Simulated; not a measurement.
Isolated molecules relaxed with PBE0-D4/def2-TZVP; ΔE leaves out vibrations. CCSD(T)/CBS adds triple-zeta CCSD(T) − MP2 to the extrapolated MP2 energy (def2 sets, frozen cores). This one scheme is used for every species. Functionals use def2-TZVPP. B3LYP here is the variant with VWN-RPA as its local correlation; programs differ in this. For Ga outer-core shells are correlated without core-valence functions, which leaves a few kJ/mol of doubt a bond. Scalar relativity is left out up to krypton. One conformer a species, not always the lowest.

Consider the substitution at a C–N bond: `C[N](C)[GaH2]` + `NBF` → `CNBF` + `C[NH][GaH2]`.

Is it downhill or uphill in electronic energy at CCSD(T)/CBS, and by how much? (Estimate.)

The calculation gave: Uphill: ΔE = +8.4 kJ/mol.

What do these levels give: revPBE-D4, B3LYP-D4, r2SCAN0-D4, ωB97M-V, PBE, r2SCAN, BHLYP, CAM-B3LYP, MP2/def2-TZVPP, SCS-MP2/def2-TZVPP, CCSD(T)/def2-TZVPP, MP2/CBS(def2)? (An estimate is asked.)

Computed: revPBE-D4 10.5, B3LYP-D4 7.9, r2SCAN0-D4 7.5, ωB97M-V 6.7, PBE 5.2, r2SCAN 7.8, BHLYP 2.5, CAM-B3LYP 3.5, MP2/def2-TZVPP 12.1, SCS-MP2/def2-TZVPP 9.0, CCSD(T)/def2-TZVPP 9.5, MP2/CBS(def2) 11.0 kJ/mol.

Largest T1 diagnostic among the species: 0.015.

Leaving LDA and LC-ωPBE aside and taking each functional with its dispersion term where it has one, the values, not all of them listed here, spread over 4.5 kJ/mol, from ωB97X-V to revPBE-D4. LDA lies +5.2 kJ/mol from PBE without D4. In def2-TZVPP, CCSD(T) changes the Hartree–Fock value by +10.1 kJ/mol (the triples alone add +1.9 kJ/mol) and MP2 changes it by +12.7 kJ/mol.

Wall times of runs on species here (6 to 12 atoms): revPBE-D4/def2-TZVPP single point (4 runs), 0.35 to 2.7 s each; B3LYP-D4/def2-TZVPP single point (4 runs), 0.6 to 4.9 s each; B97M-V/def2-TZVPP single point (4 runs), 1.1 to 11 s each; PBE0-D4/def2-TZVP vibrational analysis (4 runs), 11 s to 2.8 min each. They ran on 2 to 4 threads of AMD EPYC 7R13 or Arm Neoverse V1 (where recorded). Some hosts were shared with other jobs. The program was a development build.
